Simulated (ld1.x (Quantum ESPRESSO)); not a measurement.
# Am, TM semilocal: configuration errors across variants

ld1.x (Quantum ESPRESSO) 7.5 input, shortened:

```
&input
   title='Am', zed=95., rel=1, dft='PBE', iswitch=3,
   config='[Rn] 5f6.5 6d0.5 7s2 7p0'
 /
 &inputp
   pseudotype=1, tm=.true., lloc=1,
   nlcc=.true., rcore=0.60
 /
4
7S  1  0   2.00   0.00  3.00  3.00  0.0
6D  3  2   0.50   0.00  3.80  3.80  0.0
5F  4  3   6.50   0.00  1.15  1.15  0.0
6P  2  1   6.00   0.00  2.00  2.00  0.0
 &test
   configts(1)='5f6.5 6p6 6d0.5 7s2 7p0'
 /
```

All-electron excitation energies from the reference (eV): (1) 5f7 6p6 6d0 7s2 7p0 -1.005; (2) 5f7 6p6 6d0 7s1 7p0 5.386; (3) 5f7 6p6 6d0 7s0 7p0 17.262; (4) 5f7 6p6 6d0 7s1.5 7p0 1.546; (5) 5f7 6p6 6d0.5 7s1.5 7p0 0.350; (6) 5f7 6p6 6d1 7s0 7p0 7.766.

In the semilocal form every listed channel keeps its own potential, so the choice of the local channel does not act on these tests. It acts once the file is put into the separable form.

A semilocal file is local in each channel, so a ghost entry of none says nothing of the separable form that plane-wave codes build from it.

Tests that are not counted but printed errors over 1 eV. “base”: 5f7 6p6 6d0 7s1 7p1 (solver errors, printed error -12.9 eV). “core correction a·sin(br)/r model core inside 0.96 bohr”: 5f7 6p6 6d0 7s1 7p1 (solver errors, printed error -12.9 eV). “wave 5f (bound): rc 1.15 bohr becomes 5f (bound): rc 1.18 bohr”: 5f7 6p6 6d0 7s1 7p1 (solver errors, printed error -12.9 eV). “all radii but the core radius scaled by about 1.33 (s 3.98, p 2.66, d 5.06, f 1.52 bohr)”: 5f7 6p6 6d0 7s1 7p1 (solver errors, printed error -12.8 eV). “wave 6d (bound): rc 3.80 bohr becomes 6d (bound): rc 2.48 bohr”: 5f7 6p6 6d0 7s1 7p1 (solver errors, printed error -12.9 eV).

1 further variants failed, have other tests or too few solved ones, and are left out.

Errors AE − PS in meV (a dash: test not solved or not reliable):

```csv
change,(1),(2),(3),(4),(5),(6),bound ghosts
base,-43,-84,-162,-60,-55,-122,none
core correction a·sin(br)/r model core inside 0.96 bohr,-43,-84,-161,-60,-55,-122,none
wave 5f (bound): rc 1.15 bohr becomes 5f (bound): rc 1.18 bohr,-43,-84,-162,-60,-55,-122,none
"all radii but the core radius scaled by about 1.33 (s 3.98, p 2.66, d 5.06, f 1.52 bohr)",-50,-77,-137,-62,-42,-62,none
wave 6d (bound): rc 3.80 bohr becomes 6d (bound): rc 2.48 bohr,-42,-83,-161,-59,-55,-125,none
wave 7s (bound): rc 3.00 bohr becomes 7s (bound): rc 2.32 bohr,-7.9,-42,-58,-27,-8.5,-42,none
"form changed from semilocal to separable (Kleinman–Bylander), still TM; local potential the s channel",-115,-165,-244,-138,–,-226,none
wave 6d (bound): rc 3.80 bohr becomes 6d (bound): rc 2.60 bohr,-42,-83,-161,-59,-55,-125,none
```

Question: Give the same row for: wave 6p (bound): rc 2.00 bohr becomes 6p (bound): rc 1.78 bohr.

Answer: -46, -87, -165, -63, -58, -125; bound ghosts: none. Not counted: 5f7 6p6 6d0 7s1 7p1 (solver errors, printed error -12.9 eV).

Timing: 9 timed runs behind this took 2.8 to 5 s of wall time each (median 3.1 s), on one thread (processor not recorded).
